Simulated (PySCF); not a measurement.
Species: Mo(C5H4Me)2I2, C12H14I2Mo (singlet state).
Structure used (PBE0-D3(BJ)/def2-SVP), in Å, numbered top down from 1:
```xyz
29
C12H14I2Mo angstrom
Mo    -0.0421    0.0017    0.0032
C      0.3126    0.0532    2.3329
C      1.5522    0.3737    3.0936
C     -0.7413    0.9475    1.9389
C     -1.7900    0.1503    1.4072
C     -1.3909   -1.2260    1.4452
C     -0.1170   -1.2711    2.0316
H      2.4150   -0.1635    2.6726
H      1.4212    0.0552    4.1410
H      1.7729    1.4467    3.0725
H     -0.7504    2.0247    2.0910
H     -2.7538    0.5258    1.0715
H     -1.9667   -2.0848    1.1055
H      0.4694   -2.1698    2.2026
C      0.2297   -0.0507   -2.3398
C      1.4480   -0.3341   -3.1479
C     -0.7799   -0.9748   -1.9017
C     -1.8327   -0.2067   -1.3353
C     -1.4780    1.1811   -1.3944
C     -0.2290    1.2610   -2.0291
H      2.3066    0.2393   -2.7681
H      1.2614   -0.0319   -4.1918
H      1.7092   -1.3980   -3.1273
H     -0.7595   -2.0530   -2.0450
H     -2.7715   -0.6098   -0.9628
H     -2.0673    2.0248   -1.0403
H      0.3247    2.1755   -2.2242
I      2.0343    1.9132    0.0931
I      2.0933   -1.8417   -0.1641
```

Theory: TDDFT PBE0/def2-SVPD, vertical, gas phase, core orbitals frozen in the response, def2 core potentials past Kr in PySCF 2.14.0, density-fitted response routines. Spin–orbit coupling is left out.

Frontier orbitals with the atoms that hold most of them (Löwdin shares over 4%, at most four atoms; ? is withheld):

```json
{"orbital": "HOMO-3", "ε (eV)": "-6.28", "atoms": "I29 38%, I28 36%"}
{"orbital": "HOMO-2", "ε (eV)": "-6.17", "atoms": "I28 40%, I29 39%"}
{"orbital": "HOMO-1", "ε (eV)": "-5.80", "atoms": "I29 47%, I28 46%"}
{"orbital": "HOMO", "ε (eV)": "-5.37", "atoms": "?"}
{"orbital": "LUMO", "ε (eV)": "-1.86", "atoms": "?"}
{"orbital": "LUMO+1", "ε (eV)": "-1.37", "atoms": "Mo1 50%, I28 9%, I29 8%, C15 6%"}
{"orbital": "LUMO+2", "ε (eV)": "-1.22", "atoms": "Mo1 50%, C5 10%, C18 10%, C6 5%"}
```

Which atoms hold the LUMO, and with what shares?

Mo1 (bonded to 10 C and 2 I) 35%; I29 (bonded to Mo) 15%; I28 (bonded to Mo) 15%; C7 (bonded to 2 C, Mo and H) 8%. By element: molybdenum 35%, iodine 30%, carbon 8% or more.

Which atoms hold the HOMO, and with what shares?

Mo1 (bonded to 10 C and 2 I) 48%; I28 (bonded to Mo) 18%; I29 (bonded to Mo) 17%. By element: molybdenum 48%, iodine 34%.

How does S1 compare with the orbital gap of 3.52 eV?

S1 is at 1.81 eV (f = 0.0012), 1.71 eV below the gap, made of HOMO→LUMO (95%). Without the coupling terms of the response equations the lowest excitation would equal the gap.

Give energy, strength and leading configuration of S1, S2, S4, S6 and S8, and follow the Löwdin shares of the leading atoms from the occupied to the empty orbital.

- S1 (1.81 eV, f 0.0012), HOMO→LUMO (95%): Mo1 48% → 35%, I28 18% → 15%, I29 17% → 15%; the Löwdin share of molybdenum is 48% in HOMO and 35% in LUMO
- S2 (2.35 eV, f 0.0001), HOMO→LUMO+1 (94%): Mo1 48% → 50%, I28 18% → 9%; the Löwdin share of molybdenum is 48% in HOMO and 50% in LUMO+1
- S4 (2.85 eV, f 0.0003), HOMO-1→LUMO (97%): I29 47% → 15%, I28 46% → 15%, Mo1 at most 4% → 35%; the Löwdin share of molybdenum is at most 4% in HOMO-1 and 35% in LUMO
- S6 (3.17 eV, f 0.0001), HOMO-2→LUMO (96%): I28 40% → 15%, I29 39% → 15%, Mo1 at most 4% → 35%; the Löwdin share of molybdenum is at most 4% in HOMO-2 and 35% in LUMO
- S8 (3.33 eV, f 0.0027), HOMO-1→LUMO+1 (97%): I29 47% → 8%, I28 46% → 9%, Mo1 at most 4% → 50%; the Löwdin share of molybdenum is at most 4% in HOMO-1 and 50% in LUMO+1

Time: 2.8 min wall, 6.2 min CPU (grids of density and orbitals included); peak memory 4.1 GiB. Hardware: 2 threads, AMD EPYC 9R45 (x86_64) (shared host).
